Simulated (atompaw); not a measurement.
# PBE PAW (atompaw) dataset for Po, scalar-relativistic all-electron reference.

The input file (atompaw 4.2.0.5):

```
Po 84
GGA-PBE scalarrelativistic loggrid 2001 logderivrange -3 5 201
6 6 5 4 0 0
6 1 4
0 0 0
c
c
c
c
c
v
c
c
c
c
v
c
c
c
c
2
2.50 2.05 1.70 1.60
y
0.45
n
y
1.15
n
y
0.35
n
custom rrkj vanderbiltortho sinc
3 -0.5 troulliermartins
1.45
2.50
2.50
2.50
2.50
PWSCFOUT
UPFDX 0.0125d0 UPFXMIN -7.d0 UPFZMESH 84.d0
END
```

Command:

```bash
atompaw < Po.input > Po.log
```

The program printed (summary file):

```
[... start of the log left out ...]
 Total energy
   Total                    :   -44385.43198287689302
   Valence                  :     -816.43472613151300

 PAW parameters:
       lmax =            2
         rc =    2.5111756375305965
        irc =         1499
   rc_shape =    2.0560598358228299
    rc_vloc =    1.7068008292813721
    rc_core =    1.6041010480533771
   Vloc: Norm-conserving Troullier-Martins with l= 3;e=  -5.0000E-01
   Projector type: RRKJ pseudization + Vanderbilt ortho.
   Sinc^2 compensation charge shape zeroed at   2.0561E+00

 Number of basis functions     5
 No.   n  nodes  l      Energy         Cp coeff         Occ
  1    6    5    0   -0.1243044E+01  0.2673687E+00  0.2000000E+01
  2  999    6    0    0.4500000E+00  0.8680857E-02  0.0000000E+00
  3    6    4    1   -0.4132141E+00  0.5290909E+02  0.4000000E+01
  4  999    5    1    0.1150000E+01  0.1243517E+01  0.0000000E+00
  5  999    3    2    0.3500000E+00  0.2107453E+01  0.0000000E+00

 Eigenvalues of overlap operator (in the basis of projectors):
    1       -5.38365759E-04
    2        4.36750793E-02
    3        5.72331258E-01
    4        1.26261836E+01
    5        2.76812955E+01

The overlap operator has at least one negative eigenvalue!
It might be not positive definite...
Program is stopping.
This probably means that your projectors are too similar
or that your PAW basis is incomplete.
Advice: try to change your input parameters (f.i. : reference energies).
```

The run stopped because the overlap operator built from these waves and projectors is not positive definite.

The run took about 6.3 s on one core of a shared server CPU.
